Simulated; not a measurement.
Two isomers of C2H10BNSi: A = `BN[SiH](C)C`, B = `BCN[SiH2]C`.

Calculated with an electronic-structure code (gas phase, PBE0-D4/def2-TZVP geometries, no zero-point term in ΔE). CCSD(T)/CBS adds triple-zeta CCSD(T) − MP2 to the extrapolated MP2 energy (def2 sets, frozen cores). Functionals use def2-TZVPP. B3LYP here is the variant with VWN-RPA as its local correlation; programs differ in this. Each species was taken in one conformer, which may not be the lowest.

A:

```xyz
15

B    -1.967    0.323    1.211
N    -1.331   -0.506    0.286
Si    0.109   -0.195   -0.670
C     1.438   -1.424   -0.213
C     0.675    1.557   -0.414
H    -1.527    1.416    1.427
H    -2.946   -0.067    1.782
H    -1.753   -1.414    0.147
H    -0.252   -0.410   -2.102
H     2.322   -1.291   -0.842
H     1.739   -1.300    0.830
H     1.090   -2.452   -0.344
H     0.957    1.737    0.626
H     1.549    1.753   -1.041
H    -0.104    2.274   -0.682
```

B:

```xyz
15

B    -2.2038    1.5792    0.6156
C    -0.8252    1.0290    0.1896
N    -0.7263   -0.3640   -0.1733
Si    0.6715   -1.0926   -0.8581
C     2.1289   -1.0228    0.3065
H    -3.1992    0.9131    0.5484
H    -2.2802    2.7138    0.9877
H    -0.5385    1.7113   -0.6421
H    -0.1003    1.2946    0.9769
H    -1.6161   -0.8197   -0.2889
H     0.2919   -2.4986   -1.1651
H     1.0885   -0.4239   -2.1314
H     1.9125   -1.5484    1.2392
H     3.0076   -1.4822   -0.1543
H     2.3888    0.0111    0.5493
```

Problem. Which isomer does CCSD(T)/CBS put lower? Give the gap. (An estimate is asked.)

Solution. Computed: A, by 54.8 kcal/mol.

Problem. Give E(B) − E(A) in kcal/mol with B3LYP-D4, PBE-D4, B2PLYP, MP2/def2-TZVPP, PBE0-D4, B3LYP, ωB97M-V. (Best estimate.)

Solution. Computed: B3LYP-D4 53.8, PBE-D4 53.4, B2PLYP 54.4, MP2/def2-TZVPP 56.0, PBE0-D4 53.6, B3LYP 53.2, ωB97M-V 54.4. None reverses the order clearly.

Largest T1 diagnostic: 0.011.

In def2-TZVPP, CCSD(T) changes the Hartree–Fock value by +3.3 kcal/mol (the triples alone add +0.6 kcal/mol) and MP2 changes it by +4.4 kcal/mol.

Wall-clock times of runs on species here (15 atoms): PBE-D4/def2-TZVPP single point (2 runs), 2.9 to 3.8 s each; PBE0-D4/def2-TZVPP single point (2 runs), 3.3 to 3.9 s each; B97M-V/def2-TZVPP single point, 9.5 s; wB97M-V/def2-TZVPP single point (2 runs), 13 to 16 s each; PBE0-D4/def2-TZVP vibrational analysis, 3.4 min; CCSD(T)/def2-TZVPP single point (2 runs), 12 to 18 min each. They ran on 4 threads of Arm Neoverse V1 or Arm Neoverse V2. The hosts were shared, so the times are rough. The program was a development build.
